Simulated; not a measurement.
All-electron atom: H I in 1s1.

Calculated with a radial shooting solver on a logarithmic mesh with Libxc functionals: scalar-relativistic Kohn-Sham, exchange-only LDA, spin-polarised, spherical densities, point nucleus; open shells are filled with parallel spins first.

Energy parts (eV):
part               energy
total             -12.438
kinetic            12.438
electron-nucleus  -26.000
Hartree             8.016
exchange           -6.891

Orbitals (lengths in bohr, moments of r in powers of bohr; r(max) is where P^2 peaks):
| orbital | occ. | eigenvalue (eV) | r(max) |
|---|---|---|---|
| 1s up | 1 | -6.7194 | 1.023 |

The highest occupied level is 1s up at -6.719 eV. The density falls to 0.001 e/bohr^3 at r = 2.97 bohr.

Time and hardware: the run behind this took 0.03 s of wall time on one thread (processor not recorded).
